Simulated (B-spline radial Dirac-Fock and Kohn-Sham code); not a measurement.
# Compton profile of At⁵⁴⁺

System: astatine as At⁵⁴⁺ in the configuration [Ar] 3d10 4s2 4p1.

The computed values come from an atomic code on a B-spline grid: the impulse approximation on relativistic Hartree-Fock (Dirac-Fock) wave functions, averaged over the configuration. pz is in atomic units of momentum; subshell profiles are per electron, for a selection of subshells; open shells are spread over both j values by their weights.

```
  pz  J total   J 3s1/2   J 3p1/2   J 3d3/2   J 4p3/2
   0    1.085    0.0633    0.0372    0.0261    0.0720
0.36    1.082    0.0631    0.0372    0.0261    0.0720
 0.5    1.080    0.0630    0.0372    0.0261    0.0720
0.69    1.077    0.0627    0.0372    0.0261    0.0720
0.95    1.069    0.0622    0.0372    0.0261    0.0719
 1.3    1.057    0.0612    0.0372    0.0261    0.0717
 1.8    1.033    0.0594    0.0372    0.0261    0.0710
 2.5   0.9911    0.0560    0.0371    0.0261    0.0687
 3.4   0.9303    0.0505    0.0368    0.0261    0.0626
 4.7   0.8437    0.0412    0.0359    0.0260    0.0482
 6.5   0.7446    0.0282    0.0333    0.0258    0.0257
   9   0.6320    0.0144    0.0269    0.0247   0.00960
  12   0.4964   0.00681    0.0175    0.0217   0.00777
  17   0.3065   0.00515   0.00603    0.0142   0.00415
  23   0.1758   0.00407   0.00181   0.00669  0.000869
  32  0.08391   0.00127   0.00144   0.00180  0.000565
  45  0.03466  0.000205  0.000940  0.000280  0.000311
```

J(0) = 1.085. The 4s1/2 subshell gives the largest part, 20 %.

Mean momentum ⟨p⟩ by subshell (a.u.): 1s1/2 96.3, 2s1/2 34.4, 2p1/2 44.9, 2p3/2 37.8, 3s1/2 17.7, 3p1/2 21.0, 3p3/2 18.9, 3d3/2 22.6, 3d5/2 21.9, 4s1/2 11.1, 4p1/2 12.4, 4p3/2 11.7.
